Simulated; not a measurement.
C2H7N2, SMILES [NH]CCN (connectivity only; charge and spin as stated), charge -1, multiplicity 1.

Geometry optimised at PBE-D3(BJ)/def2-SVPD. The multiplicity is an assumed one; no other spin state was optimised. The isomer is the one that the SMILES or the coordinates give; other isomers of the formula were not compared. One conformer was computed; it need not be the lowest.

Two levels are set side by side: PBE/def2-SVPD and PBE0/def2-SVPD. Energy differences of separate SCF runs at the same geometry; the states with an electron removed or added have multiplicity 2. Differences are taken from unrounded values.

```tsv
quantity	PBE0
vertical ionisation energy (eV)	0.65
vertical singlet–triplet gap (eV)	2.54
```

Task: What does PBE give, and how far is it from PBE0? (The exact figures need the calculation; the answer reports its results.)

Result: 
| quantity | PBE | PBE minus PBE0 |
|---|---|---|
| vertical ionisation energy (eV) | 0.85 | 0.19 |
| vertical singlet–triplet gap (eV) | 2.53 | -0.01 |
